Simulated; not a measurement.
The cluster KC4, relaxed as a doublet with UKS r2SCAN-D4/def2-SVP, starting from the GFN1-xTB geometry. Force threshold 0.02 eV/Å.

Another isomer (doublet) lies 0.10 eV lower at PBE0-D4/def2-TZVP; other spin states weren't run for this one.

Start:

```xyz
5

K    -1.272    3.023   -1.196
C    -0.042   -0.240    0.034
C     0.768   -1.212    0.580
C     1.294   -2.209    1.033
C    -0.748    0.639   -0.451
```

```csv
step,energy (eV),largest force component (eV/Å),SCF passes
1,-20457.3970,5.854,64
2,-20457.6882,1.924,145
3,-20457.7360,0.180,135
4,-20457.7489,0.306,162
5,-20457.7538,0.113,248
6,-20457.7540,0.023,195
7,-20457.7540,0.006,202
8,-20457.7540,0.007,182
```

Force components are those of the run's own axes.

End:

```
atom   x (Å)   y (Å)   z (Å)
  K1  -1.569   3.039  -1.320
  C2   0.109  -0.202   0.086
  C3   0.682  -1.306   0.568
  C4   1.215  -2.385   1.040
  C5  -0.437   0.854  -0.374
```

By distances, no bond broke or formed. The bond that changes most is K1–C5, from 2.55 to 2.64 Å (atoms count from 1).

The force fell under the threshold at step 7, but the optimiser went on. No frequencies were taken in this run, so the end may be a saddle point.

Run time 3.6 min (2 threads of Arm Neoverse V2 on a shared host).
